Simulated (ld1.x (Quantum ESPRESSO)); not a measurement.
Pseudopotential generation for Ra (Z = 88): RRKJ, PBE, scalar-relativistic.

- Element: radium (Ra)
- Generator: ld1.x (Quantum ESPRESSO) 7.5
- Type: norm-conserving RRKJ (Kleinman–Bylander form)
- Functional: PBE
- Relativity: scalar-relativistic
- Frozen core: [Xe] 4f14 5d10 6s2
- Valence charge: 8
- Reference configuration: 6p6 6d0 7s1.75 7p0 (charge +0.25)
- Partial waves: 6p (bound): rc 2.10 bohr; 6d (bound, empty): rc 4.20 bohr; 7s (bound): rc 4.20 bohr
- Local potential: the s channel
- Core correction: Bessel-smoothed model core, default radius (core density twice the valence density)
- rho0: 0.001

(1) Does the generator finish with these settings?

Answers

(1) No. ld1.x (Quantum ESPRESSO) 7.5 stopped with "compute_phi: phi has nodes before r_c": the RRKJ expansion in Bessel functions gave a pseudo-wave with a node inside its radius. Before that it printed "This function has    1 nodes for 0 < r <    2.112".

Timing: the run behind this lasted 0.16 s of wall time on one thread (processor not recorded).
